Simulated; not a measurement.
Species: FH9O4 (charge 0, multiplicity 1).

These are B3LYP-D3(BJ)/def2-TZVP in values and carry that method's errors. No frequencies were computed at this level.

Input:
```yaml
crystal:
  periodic: [false, false, false]
  atoms:
    - { symbol: F, position_ang: [-0.716585, -0.1629, -1.51479] }
    - { symbol: H, position_ang: [-0.231494, -0.832437, -0.896087] }
    - { symbol: O, position_ang: [0.312687, -1.568026, 0.13184] }
    - { symbol: H, position_ang: [0.974027, -0.944278, 0.521721] }
    - { symbol: H, position_ang: [-0.45445, -1.563521, 0.729577] }
    - { symbol: O, position_ang: [1.949046, 0.363131, 0.935559] }
    - { symbol: H, position_ang: [2.880218, 0.294684, 0.720347] }
    - { symbol: H, position_ang: [1.583737, 1.064819, 0.353478] }
    - { symbol: O, position_ang: [-2.260902, -0.922862, 0.837371] }
    - { symbol: H, position_ang: [-2.204929, -0.430513, 0.009923] }
    - { symbol: H, position_ang: [-3.047324, -1.467275, 0.781483] }
    - { symbol: O, position_ang: [0.786783, 2.061837, -0.815813] }
    - { symbol: H, position_ang: [0.275566, 1.413393, -1.322699] }
    - { symbol: H, position_ang: [0.153521, 2.693949, -0.471809] }
basis:
  gaussian: { orbitals: def2-tzvp }
hamiltonian:
  xc: b3lyp
  dispersion: d3bj
relax:
  max_steps: 150
```

Output:

```
Functional definition: B3LYP
1156 factors; their error is unknown
mean field evaluation 1: about -11042.9409 eV, gradient 1.0e2 eV
mean field evaluation 2: about -11021.9762 eV, gradient 1.5e2 eV
mean field evaluation 4: about -11058.8432 eV, gradient 6.3e0 eV
mean field evaluation 8: about -11058.8963 eV, gradient 1.3e-1 eV
mean field evaluation 16: about -11058.9060 eV, gradient 2.5e-4 eV
mean field -11058.90603218 eV, -406.4073006867 hartree, gradient 5.9e-5 eV, S^2 0.000000; 0 other end points of the search recorded, 0 dependent functions left out
reference -11058.90628290 eV, -406.4073099006 hartree; 25, 25 occupied and 184, 184 virtual orbitals, 1156 factors
relax step   1: F+E_penalty+E_count = -11059.17288504 eV  Δ(F+E_penalty+E_count) = +0.000e0 eV  max|allowed force component| = 3.065e-1 eV/Å  Δτ_max = 0.0000 Å  (29 SCF iters, accepted)
these checks for a lower state are left out or cut short: starts, cluster_reference, orbital_swaps, neighbouring_geometries, increment
1156 factors; their error is unknown
mean field -11058.90981021 eV, -406.4074395270 hartree, gradient 1.9e-5 eV, S^2 0.000000; 0 other end points of the search recorded, 0 dependent functions left out
reference -11058.91006478 eV, -406.4074488821 hartree; 25, 25 occupied and 184, 184 virtual orbitals, 1156 factors
relax step   2: F+E_penalty+E_count = -11059.17406915 eV  Δ(F+E_penalty+E_count) = -1.184e-3 eV  max|allowed force component| = 1.061e0 eV/Å  Δτ_max = 0.1948 Å  (30 SCF iters, accepted)
these checks for a lower state are left out or cut short: starts, cluster_reference, orbital_swaps, neighbouring_geometries, increment
1156 factors; their error is unknown
mean field evaluation 32: about -11058.9175 eV, gradient 1.5e-5 eV
mean field -11058.91754700 eV, -406.4077238486 hartree, gradient 1.5e-5 eV, S^2 0.000000; 0 other end points of the search recorded, 0 dependent functions left out
reference -11058.91780093 eV, -406.4077331806 hartree; 25, 25 occupied and 184, 184 virtual orbitals, 1156 factors
relax step   3: F+E_penalty+E_count = -11059.18226734 eV  Δ(F+E_penalty+E_count) = -8.198e-3 eV  max|allowed force component| = 1.000e0 eV/Å  Δτ_max = 0.1671 Å  (30 SCF iters, accepted)
these checks for a lower state are left out or cut short: starts, cluster_reference, orbital_swaps, neighbouring_geometries, increment
1156 factors; their error is unknown
mean field -11058.90018274 eV, -406.4070857241 hartree, gradient 2.1e-5 eV, S^2 0.000000; 0 other end points of the search recorded, 0 dependent functions left out
reference -11058.90043631 eV, -406.4070950425 hartree; 25, 25 occupied and 184, 184 virtual orbitals, 1156 factors
relax step   4: F+E_penalty+E_count = -11059.16289135 eV  Δ(F+E_penalty+E_count) = +1.938e-2 eV  max|allowed force component| = 4.696e-1 eV/Å  Δτ_max = 0.1846 Å  (30 SCF iters, rejected (line search))
these checks for a lower state are left out or cut short: starts, cluster_reference, orbital_swaps, neighbouring_geometries, increment
1156 factors; their error is unknown
mean field -11058.92933232 eV, -406.4081569514 hartree, gradient 1.0e-5 eV, S^2 0.000000; 0 other end points of the search recorded, 0 dependent functions left out
reference -11058.92958518 eV, -406.4081662436 hartree; 25, 25 occupied and 184, 184 virtual orbitals, 1156 factors
relax step   5: F+E_penalty+E_count = -11059.19545250 eV  Δ(F+E_penalty+E_count) = -1.319e-2 eV  max|allowed force component| = 1.638e-1 eV/Å  Δτ_max = 0.0923 Å  (31 SCF iters, accepted)
these checks for a lower state are left out or cut short: starts, cluster_reference, orbital_swaps, neighbouring_geometries, increment
1156 factors; their error is unknown
mean field -11058.94282085 eV, -406.4086526457 hartree, gradient 9.7e-6 eV, S^2 0.000000; 0 other end points of the search recorded, 0 dependent functions left out
reference -11058.94307514 eV, -406.4086619905 hartree; 25, 25 occupied and 184, 184 virtual orbitals, 1156 factors
relax step   6: F+E_penalty+E_count = -11059.20479174 eV  Δ(F+E_penalty+E_count) = -9.339e-3 eV  max|allowed force component| = 1.147e-1 eV/Å  Δτ_max = 0.1000 Å  (31 SCF iters, accepted)
these checks for a lower state are left out or cut short: starts, cluster_reference, orbital_swaps, neighbouring_geometries, increment
1156 factors; their error is unknown
mean field -11058.94441906 eV, -406.4087113788 hartree, gradient 9.0e-6 eV, S^2 0.000000; 0 other end points of the search recorded, 0 dependent functions left out
reference -11058.94467283 eV, -406.4087207047 hartree; 25, 25 occupied and 184, 184 virtual orbitals, 1156 factors
relax step   7: F+E_penalty+E_count = -11059.20719799 eV  Δ(F+E_penalty+E_count) = -2.406e-3 eV  max|allowed force component| = 3.885e-2 eV/Å  Δτ_max = 0.0458 Å  (32 SCF iters, accepted)
these checks for a lower state are left out or cut short: starts, cluster_reference, orbital_swaps, neighbouring_geometries, increment
1156 factors; their error is unknown
mean field evaluation 64: about -11058.9444 eV, gradient 2.4e-4 eV
mean field -11058.94443605 eV, -406.4087120032 hartree, gradient 9.0e-6 eV, S^2 0.000000; 0 other end points of the search recorded, 0 dependent functions left out
reference -11058.94468954 eV, -406.4087213186 hartree; 25, 25 occupied and 184, 184 virtual orbitals, 1156 factors
relax step   8: F+E_penalty+E_count = -11059.20779170 eV  Δ(F+E_penalty+E_count) = -5.937e-4 eV  max|allowed force component| = 4.862e-2 eV/Å  Δτ_max = 0.0241 Å  (32 SCF iters, accepted)
these checks for a lower state are left out or cut short: starts, cluster_reference, orbital_swaps, neighbouring_geometries, increment
1156 factors; their error is unknown
mean field -11058.94454682 eV, -406.4087160738 hartree, gradient 9.1e-6 eV, S^2 0.000000; 0 other end points of the search recorded, 0 dependent functions left out
reference -11058.94480020 eV, -406.4087253854 hartree; 25, 25 occupied and 184, 184 virtual orbitals, 1156 factors
relax step   9: F+E_penalty+E_count = -11059.20795735 eV  Δ(F+E_penalty+E_count) = -1.656e-4 eV  max|allowed force component| = 5.770e-3 eV/Å  Δτ_max = 0.0076 Å  (33 SCF iters, accepted)
1156 factors; their error is unknown
mean field evaluation 96: about -11058.9445 eV, gradient 1.0e-2 eV
mean field -11058.94454682 eV, -406.4087160738 hartree, gradient 9.1e-6 eV, S^2 0.000000; 1 other end points of the search recorded, 0 dependent functions left out
reference -11058.94480020 eV, -406.4087253854 hartree; 25, 25 occupied and 184, 184 virtual orbitals, 1156 factors
Total energy: -11059.20821073 eV, -406.4184055439 hartree
Atom 0 at    -0.793126    -0.156172    -1.509976 Å, force     0.004193    -0.004717     0.005770 eV/Å
Atom 1 at    -0.266111    -0.786123    -0.901986 Å, force    -0.003031     0.003747    -0.003161 eV/Å
Atom 2 at     0.328202    -1.535856     0.121165 Å, force    -0.002186     0.002422    -0.000694 eV/Å
Atom 3 at     1.021702    -0.956421     0.526995 Å, force     0.002992    -0.000093     0.001566 eV/Å
Atom 4 at    -0.418775    -1.579186     0.744271 Å, force    -0.002166    -0.000555    -0.000684 eV/Å
Atom 5 at     2.033285     0.367288     0.948043 Å, force    -0.001363    -0.001341    -0.001876 eV/Å
Atom 6 at     2.977082     0.320852     0.767530 Å, force    -0.000129     0.000072    -0.000013 eV/Å
Atom 7 at     1.669981     1.075023     0.368431 Å, force     0.002165     0.001595     0.000740 eV/Å
Atom 8 at    -2.313962    -0.909330     0.801834 Å, force     0.002283     0.000002    -0.000648 eV/Å
Atom 9 at    -2.227037    -0.515443    -0.079629 Å, force     0.000253     0.000901    -0.000881 eV/Å
Atom 10 at    -3.116675    -1.439468     0.781908 Å, force    -0.000068    -0.000040    -0.000231 eV/Å
Atom 11 at     0.753899     2.009525    -0.825194 Å, force    -0.001944    -0.002722     0.000915 eV/Å
Atom 12 at     0.139992     1.360530    -1.219499 Å, force    -0.000982     0.000111    -0.000930 eV/Å
Atom 13 at     0.211445     2.744782    -0.523792 Å, force    -0.000016     0.000617     0.000127 eV/Å
Dipole moment:    -0.179480     0.133230     0.145350 e Å
```

Cost: very roughly 90 core-seconds.
